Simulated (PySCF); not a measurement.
**Working out the ionisation energy of Se**

Se [Ar] 3d10 4s2 4p4 (3P) → Se+ [Ar] 3d10 4s2 4p3 (4S). Calculation: PySCF 2.14, in aug-cc-pVTZ-DK; the spin-free X2C one-electron Hamiltonian (Gaussian nucleus). Frozen: [Ar] 3d10. Energies in hartree (1 hartree = 27.21139 eV):

| part | Se (lower) | Se+ (upper) |
| --- | --- | --- |
| UHF | -2428.066490 | -2427.752601 |
| CCSD correlation | -0.119547 | -0.089597 |
| (T) | -0.003840 | -0.002540 |

Question: What does Hartree-Fock give?

Answer: (-2427.752601) − (-2428.066490) = 0.313889 hartree = 8.541 eV.

Question: What do CCSD and CCSD(T) give?

Answer: The CCSD correlation energies differ by 0.029950 hartree = 0.815 eV and the triples by 0.001300 hartree = 0.035 eV, so CCSD gives 9.356 eV and CCSD(T) 9.391 eV.

Measured between the centres of the two terms (NIST): 9.635 eV, so CCSD(T) (valence) is off by -0.244 eV.

What remains against the reference includes basis incompleteness, the frozen core and higher excitations.
